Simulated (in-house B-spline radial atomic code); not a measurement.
Ionisation energies along the 95-electron series, configuration [Rn] 5f9, as differences of self-consistent energies. Dirac energy differences include first-order Breit, QED and recoil terms. NIST's values go from ground level to ground level; the uncertainty of those that are theory runs from under 0.1 % in few-electron ions to several per cent in heavy many-electron ones. Computed with an all-electron radial atomic-structure program (B-spline basis): Dirac-Hartree-Fock, average of the configuration, finite nuclei.

```tsv
ion	configuration after	ionisation energy (eV)	IE/(q+1)² (eV)	Breit and QED recoil part (eV)	tabulated value (eV)	tabulated kind	computed minus tabulated (eV)
Bk2+	[Rn] 5f8	20.97	2.3298	0.12132	21.6	semi-empirical	-0.63
Cf3+	[Rn] 5f8	37.42	2.3387	0.14739	37.7	semi-empirical	-0.28
Es4+	[Rn] 5f8	55.80	2.2318	0.16752	54.1	tabulated theory	1.70
Fm5+	[Rn] 5f8	75.89	2.108	0.18411	74	tabulated theory	1.89
Md6+	[Rn] 5f8	97.56	1.9911	0.19822	96	tabulated theory	1.56
No7+	[Rn] 5f8	120.74	1.8865	0.21042	119	tabulated theory	1.74
Lr8+	[Rn] 5f8	145.34	1.7944	0.22101	143	tabulated theory	2.34
Rf9+	[Rn] 5f8	171.33	1.7133	0.23021	169	tabulated theory	2.33
Db10+	[Rn] 5f8	198.66	1.6418	0.23812	196	tabulated theory	2.66
Sg11+	[Rn] 5f8	227.30	1.5785	0.24484	224	tabulated theory	3.30
Bh12+	[Rn] 5f8	257.22	1.522	0.25039	255	tabulated theory	2.22
```

Where a p, d or f electron is removed, the computed value is a mean over both j, so it misses the tabulated one by a part of the spin-orbit splitting; averaging over terms and missing correlation add to the gap, relatively most at low charge.

Timing: 22 timed runs behind this took 1.2 to 2.7 s of wall time each (median 1.8 s), on one thread (processor not recorded).
